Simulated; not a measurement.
The gradient vanishes at this geometry of Al(OH)3.

```xyz
7

Al    -0.1782     0.0001    -0.0738
O      1.5155     0.0005    -0.0212
H      2.1451    -0.0008     0.6968
O     -1.0881     1.4315    -0.1482
H     -0.6535     2.2873    -0.1528
O     -1.0879    -1.4314    -0.1480
H     -0.6531    -2.2872    -0.1526
```
Charge 0, spin multiplicity 1.

Task: Is this stationary point a minimum or a saddle point for frozen-core MP2/def2-TZVP, restricted? Give the evidence from the Hessian.

Result: First-order saddle, 321i cm⁻¹. Modes (cm⁻¹): 321i, 238, 242, 287, 320, 375 (the lowest ones). The lowest imaginary mode moves mainly H3. Stepping along it and relaxing lowers the energy by 8.56 kJ/mol: the bonds are kept, in a shape that is trigonal planar (that point against this one: sorted bond angles differing by up to 8°; H–O–Al–O torsions 0/180° against 1/92/177°), and the point group is then Cs (minimum). Another start of this set ends 7.00 kJ/mol lower than the final point (trigonal planar; that end against this one: another conformation or arrangement; C3h).
